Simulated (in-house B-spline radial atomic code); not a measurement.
**Binding energies in Am+**

NIST's tabulated ground configuration is [Rn] 5f7 7s1; each binding energy is the energy of the ion with one electron taken from that subshell, relaxed, less that of the parent. Method: Dirac-Kohn-Sham PBE, spherical fractional occupations, Fermi nucleus of rms radius 5.9048 fm. Calculated with a B-spline radial code for spherical atoms. Energies include first-order Breit, QED and recoil terms.

```
subshell  X-ray name  binding energy (eV)   -ε (eV)  relaxation (eV)
      1s           K               125163  125083.5           -814.3
      2s          L1              23695.6   23654.7           -155.0
   2p1/2          L2              22957.3   22864.1           -205.5
   2p3/2          L3              18463.2   18370.0           -155.3
      3s          M1               6057.4    6036.5            -45.6
   3p1/2          M2               5695.8    5669.7            -50.0
   3p3/2          M3               4654.8    4625.5            -41.8
   3d3/2          M4               4082.7    4040.2            -51.3
   3d5/2          M5               3874.8    3832.2            -48.7
      4s          N1               1583.5    1570.2            -19.4
   4p1/2          N2               1415.8    1402.0            -19.5
   4p3/2          N3               1140.1    1125.3            -17.3
   4d3/2          N4                872.7     856.5            -17.6
   4d5/2          N5                822.4     806.1            -17.0
   4f5/2          N6                470.4     452.3            -18.0
   4f7/2          N7                  457     438.8            -17.7
      5s          O1                364.7     356.9             -9.3
   5p1/2          O2                297.5     289.7             -9.1
   5p3/2          O3                229.6     221.7             -8.3
   5d3/2          O4                130.6     123.0             -7.8
   5d5/2          O5                120.4     112.8             -7.6
      6s          P1                62.36     56.73            -5.91
   6p1/2          P2                42.67     37.28            -5.58
   6p3/2          P3                31.75     26.70            -5.12
      5f           -                 14.8      8.70            -5.99
      7s           -                11.83      9.03            -2.84
```

Relaxation = -ε minus the binding energy without Breit, QED and recoil terms. With a density functional, K lines can miss by some tenths of a per cent, more in light atoms. For a density functional the relaxation so defined is negative, because -ε of a Kohn-Sham level is smaller than the binding energy.

Emission lines follow as differences of binding energies, with λ = 12398.42 eV·Å / E:

| line | holes | energy (eV) | wavelength (Å) |
| --- | --- | --- | --- |
| K-L3 | 1s → 2p3/2 | 106700.0 | 0.1162 |
| K-L2 | 1s → 2p1/2 | 102205.9 | 0.12131 |
| K-M3 | 1s → 3p3/2 | 120508.4 | 0.10288 |
| L3-M5 | 2p3/2 → 3d5/2 | 14588.4 | 0.84988 |
| L2-M4 | 2p1/2 → 3d3/2 | 18874.6 | 0.65688 |
| L1-M3 | 2s → 3p3/2 | 19040.8 | 0.65115 |
| L3-M1 | 2p3/2 → 3s | 12405.8 | 0.99941 |
| L2-N4 | 2p1/2 → 4d3/2 | 22084.6 | 0.56141 |
| M5-N7 | 3d5/2 → 4f7/2 | 3417.8 | 3.6276 |
| M4-N6 | 3d3/2 → 4f5/2 | 3612.3 | 3.4323 |

Problem. What screening constant σ does Moseley's law, E = (3/4)·13.6057 eV·(Z - σ)², need for K-L3?

Solution. σ = -7.26.

Moseley's non-relativistic formula needs a falling, then negative, screening constant for heavy elements, because relativity binds the 1s electron more strongly than the formula allows.

Problem. What does it cost to remove both a 5p3/2 and a 5f electron?

Solution. 259.22 eV, which is 14.87 eV more than the two single binding energies together.

Problem. What does it cost to remove both a 4d5/2 and a 4d3/2 electron?

Solution. 1731.6 eV, which is 36.52 eV more than the two single binding energies together.

Problem. What does it cost to remove both a 3s and a 3d3/2 electron?

Solution. 10238 eV, which is 97.41 eV more than the two single binding energies together.

Cost: 40 timed runs behind this took 1.5 to 2.1 s of wall time each (median 1.5 s), on one thread (processor not recorded).
